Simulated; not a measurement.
Reactions of `F[CH2][SnH2][SH]`.

Calculated with an electronic-structure code (gas phase, PBE0-D4/def2-TZVP geometries, no zero-point term in ΔE). CCSD(T)/CBS adds triple-zeta CCSD(T) − MP2 to the extrapolated MP2 energy (def2 sets, frozen cores). This one scheme is used for every species, atoms too. Functionals use def2-TZVPP. No spin–orbit coupling; open shells (•) take unrestricted orbitals. Spin–orbit coupling would lower the free atoms: a little for C, F, S; strongly for Sn. def2 core potentials past Kr. Bonds to Br, Sn are less sure, by a few kJ/mol each and by 10 to 20 or more in all where they break to atoms, as the def2 sets lack core-valence functions. Scalar relativity is left out up to krypton. Each species was taken in one conformer, which may not be the lowest.

```json
{"reaction": "`F[CH2][SnH2][SH]` + SiH₄ → `F[CH2][SnH2][SiH3]` + H₂S", "ωB97X-V (kJ/mol)": "36", "PBE0-D4 (kJ/mol)": "30", "CCSD/CBS(def2) (kJ/mol)": "35", "PBE-D4 (kJ/mol)": "29"}
{"reaction": "`F[CH2][SnH2][SH]` → `[CH]F` + `[SH][SnH3]`", "ωB97X-V (kJ/mol)": "369", "PBE0-D4 (kJ/mol)": "388", "CCSD/CBS(def2) (kJ/mol)": "366", "PBE-D4 (kJ/mol)": "384"}
{"reaction": "`F[CH2][SnH2][SH]` + HBr → `F[CH2][SnH2][Br]` + H₂S", "ωB97X-V (kJ/mol)": "-46", "PBE0-D4 (kJ/mol)": "-44", "CCSD/CBS(def2) (kJ/mol)": "-48", "PBE-D4 (kJ/mol)": "-41"}
{"reaction": "`F[CH2][SnH2][SH]` + H₂S → `[SH][SnH2][SH]` + fluoromethane", "ωB97X-V (kJ/mol)": "-94", "PBE0-D4 (kJ/mol)": "-99", "CCSD/CBS(def2) (kJ/mol)": "-98", "PBE-D4 (kJ/mol)": "-95"}
{"reaction": "`F[CH2][SnH2][SH]` + `SS` → `FCSS` + `[SH][SnH3]`", "ωB97X-V (kJ/mol)": "-9", "PBE0-D4 (kJ/mol)": "-11", "CCSD/CBS(def2) (kJ/mol)": "-1", "PBE-D4 (kJ/mol)": "-11"}
{"reaction": "`F[CH2][SnH2][SH]` + H–F → `F[CH2][SnH2][F]` + H₂S", "ωB97X-V (kJ/mol)": "-4", "PBE0-D4 (kJ/mol)": "11", "CCSD/CBS(def2) (kJ/mol)": "7", "PBE-D4 (kJ/mol)": "6"}
{"reaction": "`F[CH2][SnH2][SH]` → C• + F• + 5 H• + S• + Sn•", "ωB97X-V (kJ/mol)": "2723", "PBE0-D4 (kJ/mol)": "2686", "CCSD/CBS(def2) (kJ/mol)": "2673", "PBE-D4 (kJ/mol)": "2737"}
{"reaction": "`F[CH2][SnH2][SH]` + `N#CO` → `N#COCF` + `[SH][SnH3]`", "ωB97X-V (kJ/mol)": "14", "PBE0-D4 (kJ/mol)": "19", "CCSD/CBS(def2) (kJ/mol)": "24", "PBE-D4 (kJ/mol)": "22"}
{"reaction": "`F[CH2][SnH2][SH]` + H₂O → `O[CH2][SnH2][SH]` + H–F", "ωB97X-V (kJ/mol)": "-2", "PBE0-D4 (kJ/mol)": "-9", "CCSD/CBS(def2) (kJ/mol)": "-6", "PBE-D4 (kJ/mol)": "-10"}
```

Task: Give the CCSD(T)/CBS values in the same order. (An estimate is asked.)

Result: the program gave: 36, 370, -46, -97, -2, 9, 2717, 25, -9 kJ/mol.

Largest T1 diagnostic: 0.018, for `[CH]F`.

Wall times of runs on species here (2 to 11 atoms): PBE-D4/def2-TZVPP single point (18 runs), 0.2 to 2.8 s each on 2 to 4 threads; PBE0-D4/def2-TZVPP single point (18 runs), 0.15 to 3.6 s each on 2 to 4 threads; wB97X-V/def2-TZVPP single point (18 runs), 0.4 to 8.5 s each on 2 to 4 threads; CCSD(T)/def2-TZVPP single point (18 runs), 0.25 s to 4.2 min each on 2 to 4 threads, plus one NVIDIA H100 GPU for one of the runs; PBE0-D4/def2-TZVP vibrational analysis (15 runs), 0.8 s to 2.2 min each on 2 to 4 threads; PBE0-D4/def2-TZVP relaxation (18 runs), 0.6 to 51 s each on 2 to 4 threads. They ran on various AMD EPYC and Arm Neoverse processors (where recorded). Some hosts and some GPUs were shared, so the times are rough. The program was a development build.
